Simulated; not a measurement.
MoOF₄, SMILES [O]=[Mo]([F])([F])([F])[F], multiplicity 1.

The structure is a stationary point at r2SCAN-D4/def2-SVP: a trigonal bipyramid with oxygen in an axial place, not the square pyramid with apical oxygen that the free molecule takes. All values below are for this bipyramid. The spin state was assumed, not searched. The SMILES does not tell the two shapes apart, and their energies were not compared. The def2 effective core potentials stand for the cores of Mo; spin–orbit coupling is left out.

Two levels are set side by side: PBE/def2-TZVPD and PBE0/def2-TZVPD. Energy differences of separate SCF runs at the same geometry; the states with an electron removed or added have multiplicity 2 and 2. Differences are taken from unrounded values.

```csv
quantity,PBE0
vertical ionisation energy (eV),13.32
vertical electron affinity (eV),2.02
vertical singlet–triplet gap (eV),4.02
```

### Question
What does PBE give, and how far is it from PBE0? (An estimate is asked for; the answer gives what the named calculation found.)

### Answer

| quantity | PBE | PBE minus PBE0 |
|---|---|---|
| vertical ionisation energy (eV) | 12.80 | -0.52 |
| vertical electron affinity (eV) | 1.36 | -0.66 |
| vertical singlet–triplet gap (eV) | 4.40 | 0.38 |
